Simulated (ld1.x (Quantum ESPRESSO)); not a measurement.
Building the PAW potential for nickel (Ni) (PBEsol, scalar-relativistic).

The input file (ld1.x (Quantum ESPRESSO) 7.5):

```
&input
   title='Ni', zed=28., rel=1, dft='PBESOL', iswitch=3,
   config='[Ar] 3d8 4s0 4p0 4f-2',
   nld=4, rlderiv=2.50, eminld=-9.0, emaxld=5.0, deld=0.04
 /
 &inputp
   pseudotype=3, lpaw=.true., tm=.true., lloc=-1, rcloc=1.50,
   nlcc=.true., new_core_ps=.true., rcore=1.05,
   which_augfun='BG', rmatch_augfun=1.00,
   file_pseudopw='Ni.UPF', file_wfcaegen='ae.wfc', file_wfcncgen='nc.wfc', file_beta='beta', file_chi='chi', file_wfcusgen='us.wfc'
 /
7
4S  1  0   0.00   0.00  1.70  2.30  0.0
4S  1  0   0.00  -1.20  1.70  2.30  0.0
3P  2  1   6.00   0.00  1.40  1.55  0.0
4P  3  1   0.00   0.00  1.40  1.55  0.0
3D  3  2   8.00   0.00  1.35  1.65  0.0
3D  3  2   0.00  -1.20  1.35  1.65  0.0
4F  4  3  -2.00   0.05  2.00  2.10  0.0
 &test
   configts(1)='3p6 3d8 4s0 4p0'
 /
```

Command:

```bash
ld1.x < Ni.in > Ni.out
```

Resulting log (shortened: banner, matrices, multipoles, cross overlaps and the repeated all-electron block are left out):

```
Program LD1 v.7.5

     !!!!!!!!!!!!!!!!!!! WARNING !!!!!!!!!!!!!!!!!!!!!!!
     Message from routine ld1_readin:
     US requires at least two energies per channel 4F
     !!!!!!!!!!!!!!!!!!!!!!!!!!!!!!!!!!!!!!!!!!!!!!!!!!!
     --------------------------- All-electron run ----------------------------

     Ni
     scalar relativistic calculation

     atomic number is 28.00
     dft =PBESOL   lsd =0 sic =0 latt =0  beta=0.20 tr2=1.0E-14
     Exchange-correlation= PBESOL
                           (   1   4  10   8   0   0   0)
     mesh =1195 r(mesh) =  98.77016 a.u. xmin = -7.00 dx = 0.01250
     1 Ry =  13.60569312 eV, c = 137.03599908

     n l     nl                  e(Ry)          e(Ha)          e(eV)
     1 0     1S 1( 2.00)      -604.4636      -302.2318     -8224.1465
     2 0     2S 1( 2.00)       -73.5099       -36.7550     -1000.1531
     2 1     2P 1( 6.00)       -63.4664       -31.7332      -863.5040
     3 0     3S 1( 2.00)        -9.5855        -4.7927      -130.4168
     3 1     3P 1( 6.00)        -6.6824        -3.3412       -90.9185
     3 2     3D 1( 8.00)        -2.0829        -1.0415       -28.3394
     4 0     4S 1( 0.00)        -1.5764        -0.7882       -21.4481
     4 1     4P 1( 0.00)        -1.0877        -0.5439       -14.7993

     final scf error:  5.0E-15 reached in  40 iterations

     Etot =   -3036.518386 Ry,   -1518.259193 Ha,  -41313.937317 eV

     Ekin =    3078.423606 Ry,    1539.211803 Ha,   41884.086886 eV
     Encl =   -7253.939777 Ry,   -3626.969889 Ha,  -98694.878542 eV
     Eh   =    1261.996736 Ry,     630.998368 Ha,   17170.340310 eV
     Exc  =    -122.998950 Ry,     -61.499475 Ha,   -1673.485972 eV

     normalization and overlap integrals

     s(1S/1S) =  1.000000  <r> =   0.0541  <r2> =    0.0039  r(max) =   0.0353
     s(2S/2S) =  1.000000  <r> =   0.2451  <r2> =    0.0709  r(max) =   0.2055
     s(2P/2P) =  1.000000  <r> =   0.2154  <r2> =    0.0570  r(max) =   0.1641
     s(3S/3S) =  1.000000  <r> =   0.7414  <r2> =    0.6352  r(max) =   0.6410
     s(3P/3P) =  1.000000  <r> =   0.7796  <r2> =    0.7176  r(max) =   0.6491
     s(3D/3D) =  1.000000  <r> =   0.9678  <r2> =    1.2236  r(max) =   0.6331
     s(4S/4S) =  1.000000  <r> =   2.3442  <r2> =    6.2499  r(max) =   2.0244
     s(4P/4P) =  1.000000  <r> =   2.8358  <r2> =    9.1877  r(max) =   2.4116

     ------------------------ End of All-electron run ------------------------

     --------------------- Generating PAW atomic setup --------------------

      Generating local potential from pseudized AE potential:
      Matching radius rcloc =   1.5000

      Local pseudo, rcloc= 1.519 Estimated cut-off energy=    10.13 Ry

      Computing core charge for nlcc:

       r > 1.06 : true rho core
      Core charge pseudized with two Bessel functions
      Integrated core pseudo-charge :   2.56
      Wfc-us  4S rcutus= 2.323  Estimated cut-off energy=     8.66 Ry
      Wfc-us  4S rcutus= 2.323  Estimated cut-off energy=     9.40 Ry
      Wfc-us  3P rcutus= 1.557  Estimated cut-off energy=    35.80 Ry
      Wfc-us  4P rcutus= 1.557  Estimated cut-off energy=    68.32 Ry
      Wfc-us  3D rcutus= 1.637  Estimated cut-off energy=    43.94 Ry
      Wfc-us  3D rcutus= 1.637  Estimated cut-off energy=    68.26 Ry
      Wfc-us  4F rcutus= 2.102  Estimated cut-off energy=    32.21 Ry

     Required augmentation: BG   radius:    1.000000
     Message from routine us2paw:
     WARNING: using Bloechl style augmentation functions is not a good idea, as analytical overlap are not implemented in pwscf: use BESSEL or GAUSS instead.
     Message from routine us2paw:
     WARNING: using Bloechl style augmentation functions is not a good idea, as analytical overlap are not implemented in pwscf: use BESSEL or GAUSS instead.
     Message from routine us2paw:
     WARNING: using Bloechl style augmentation functions is not a good idea, as analytical overlap are not implemented in pwscf: use BESSEL or GAUSS instead.
     Message from routine us2paw:
     WARNING: using Bloechl style augmentation functions is not a good idea, as analytical overlap are not implemented in pwscf: use BESSEL or GAUSS instead.
     [... 1 repeated lines left out ...]
     WARNING: using Bloechl style augmentation functions is not a good idea, as analytical overlap are not implemented in pwscf: use BESSEL or GAUSS instead.
     [... 1 repeated lines left out ...]
     WARNING: using Bloechl style augmentation functions is not a good idea, as analytical overlap are not implemented in pwscf: use BESSEL or GAUSS instead.
     [... 1 repeated lines left out ...]
     WARNING: using Bloechl style augmentation functions is not a good idea, as analytical overlap are not implemented in pwscf: use BESSEL or GAUSS instead.
     [... 1 repeated lines left out ...]
     WARNING: using Bloechl style augmentation functions is not a good idea, as analytical overlap are not implemented in pwscf: use BESSEL or GAUSS instead.
     [... 1 repeated lines left out ...]
     WARNING: using Bloechl style augmentation functions is not a good idea, as analytical overlap are not implemented in pwscf: use BESSEL or GAUSS instead.
     [... 1 repeated lines left out ...]
     WARNING: using Bloechl style augmentation functions is not a good idea, as analytical overlap are not implemented in pwscf: use BESSEL or GAUSS instead.
     [... 1 repeated lines left out ...]
     WARNING: using Bloechl style augmentation functions is not a good idea, as analytical overlap are not implemented in pwscf: use BESSEL or GAUSS instead.
     [... 1 repeated lines left out ...]
     WARNING: using Bloechl style augmentation functions is not a good idea, as analytical overlap are not implemented in pwscf: use BESSEL or GAUSS instead.
     [... 1 repeated lines left out ...]
     WARNING: using Bloechl style augmentation functions is not a good idea, as analytical overlap are not implemented in pwscf: use BESSEL or GAUSS instead.
     [... 1 repeated lines left out ...]
     WARNING: using Bloechl style augmentation functions is not a good idea, as analytical overlap are not implemented in pwscf: use BESSEL or GAUSS instead.
     [... 1 repeated lines left out ...]
     WARNING: using Bloechl style augmentation functions is not a good idea, as analytical overlap are not implemented in pwscf: use BESSEL or GAUSS instead.
     [... 1 repeated lines left out ...]
     WARNING: using Bloechl style augmentation functions is not a good idea, as analytical overlap are not implemented in pwscf: use BESSEL or GAUSS instead.
     [... 1 repeated lines left out ...]
     WARNING: using Bloechl style augmentation functions is not a good idea, as analytical overlap are not implemented in pwscf: use BESSEL or GAUSS instead.
     [... 1 repeated lines left out ...]
     WARNING: using Bloechl style augmentation functions is not a good idea, as analytical overlap are not implemented in pwscf: use BESSEL or GAUSS instead.
     [... 1 repeated lines left out ...]
     WARNING: using Bloechl style augmentation functions is not a good idea, as analytical overlap are not implemented in pwscf: use BESSEL or GAUSS instead.
     [... 1 repeated lines left out ...]
     WARNING: using Bloechl style augmentation functions is not a good idea, as analytical overlap are not implemented in pwscf: use BESSEL or GAUSS instead.
     [... 1 repeated lines left out ...]
     WARNING: using Bloechl style augmentation functions is not a good idea, as analytical overlap are not implemented in pwscf: use BESSEL or GAUSS instead.
     [... 1 repeated lines left out ...]
     WARNING: using Bloechl style augmentation functions is not a good idea, as analytical overlap are not implemented in pwscf: use BESSEL or GAUSS instead.
     [... 1 repeated lines left out ...]
     WARNING: using Bloechl style augmentation functions is not a good idea, as analytical overlap are not implemented in pwscf: use BESSEL or GAUSS instead.
     [... 1 repeated lines left out ...]
     WARNING: using Bloechl style augmentation functions is not a good idea, as analytical overlap are not implemented in pwscf: use BESSEL or GAUSS instead.
     [... 1 repeated lines left out ...]
     WARNING: using Bloechl style augmentation functions is not a good idea, as analytical overlap are not implemented in pwscf: use BESSEL or GAUSS instead.
     [... 1 repeated lines left out ...]
     WARNING: using Bloechl style augmentation functions is not a good idea, as analytical overlap are not implemented in pwscf: use BESSEL or GAUSS instead.
     [... 1 repeated lines left out ...]
     WARNING: using Bloechl style augmentation functions is not a good idea, as analytical overlap are not implemented in pwscf: use BESSEL or GAUSS instead.
     [... 1 repeated lines left out ...]
     WARNING: using Bloechl style augmentation functions is not a good idea, as analytical overlap are not implemented in pwscf: use BESSEL or GAUSS instead.
     [... 1 repeated lines left out ...]
     WARNING: using Bloechl style augmentation functions is not a good idea, as analytical overlap are not implemented in pwscf: use BESSEL or GAUSS instead.
     [... 1 repeated lines left out ...]
     WARNING: using Bloechl style augmentation functions is not a good idea, as analytical overlap are not implemented in pwscf: use BESSEL or GAUSS instead.
     Gaussians generated with zeta:    33.785156

     Estimated PAW energy = -344.007222 Ryd

     ------------------- End of pseudopotential generation -------------------

     Computing logarithmic derivative in   2.48821
     Computing logarithmic derivative in   2.48821
     Computing the partial wave expansion
     R is outside the sphere for l=    0 j= 0.00
     R is outside the sphere for l=    0 j= 0.00
     R is outside the sphere for l=    1 j= 0.00
     R is outside the sphere for l=    1 j= 0.00
     R is outside the sphere for l=    2 j= 0.00
     R is outside the sphere for l=    2 j= 0.00
     R is outside the sphere for l=    3 j= 0.00

     ---------------------- Testing the pseudopotential ----------------------

     Ni
     scalar relativistic calculation

     atomic number is 28.00   valence charge is 16.00
     dft = SLA  PW   PSX  PSC   lsd =0 sic =0 latt =0  beta=0.20 tr2=1.0E-14
     mesh =1195 r(mesh) =  98.77016 xmin = -7.00 dx = 0.01250

     n l     nl             e AE (Ry)        e PS (Ry)    De AE-PS (Ry)
     2 1     3P   1( 6.00)       -6.68239       -6.68239        0.00000
     3 2     3D   1( 8.00)       -2.08291       -2.08291        0.00001
     1 0     4S   1( 0.00)       -1.57641       -1.57641        0.00000
     3 1     4P   1( 0.00)       -1.08772       -1.08772       -0.00000

     eps = 4.1E-16  iter =  6

     Etot =   -3036.518386 Ry,   -1518.259193 Ha,  -41313.937317 eV
     Etotps =  -344.007227 Ry,    -172.003614 Ha,   -4680.456766 eV

     Ekin =     314.790856 Ry,     157.395428 Ha,    4282.947782 eV
     Encl =    -740.127987 Ry,    -370.063994 Ha,  -10069.954267 eV
     Ehrt =     204.328849 Ry,     102.164424 Ha,    2780.035611 eV
     Ecxc =    -122.998944 Ry,     -61.499472 Ha,   -1673.485893 eV
     (Ecc =      -3.653592 Ry,      -1.826796 Ha,     -49.709646 eV)

     ---------------------- End of pseudopotential test ----------------------
```

Generation and configuration tests took about 4.2 s on one core of a shared server CPU.

Transferability test of the new file with ld1.x, input:

```
&input
   title='Ni', zed=28., rel=1, dft='PBESOL', iswitch=2,
   config='[Ar] 3d8 4s0 4p0 4f-2'
 /
 &test
   file_pseudo='Ni.UPF', nconf=8,
   configts(1)='3p6 3d8 4s0 4p0',
   configts(2)='3p6 3d8 4s2 4p0',
   configts(3)='3p6 3d8 4s1 4p0',
   configts(4)='3p6 3d7 4s0 4p0',
   configts(5)='3p6 3d8 4s0 4p1',
   configts(6)='3p6 3d7 4s2 4p1',
   configts(7)='3p6 3d8 4s1.5 4p0',
   configts(8)='3p6 3d6 4s0 4p0'
 /
```

```bash
ld1.x < Ni.test.in > Ni.test.out
```

Pseudopotential blocks of its output, shortened (energy terms left out):

```
     ---------------------- Testing the pseudopotential ----------------------

     n l     nl             e AE (Ry)        e PS (Ry)    De AE-PS (Ry)
     2 1     3P   1( 6.00)       -6.68239       -6.68239        0.00000
     3 2     3D   1( 8.00)       -2.08291       -2.08291        0.00001
     1 0     4S   1( 0.00)       -1.57641       -1.57641        0.00000
     3 1     4P   1( 0.00)       -1.08772       -1.08772       -0.00000

     eps = 5.2E-16  iter =  6

     Etot =   -3036.518386 Ry,   -1518.259193 Ha,  -41313.937317 eV
     Etotps =  -344.007227 Ry,    -172.003614 Ha,   -4680.456766 eV

     ---------------------- End of pseudopotential test ----------------------
```

The test run then stopped with an error in new_paw_hamiltonian: “negative rho”.
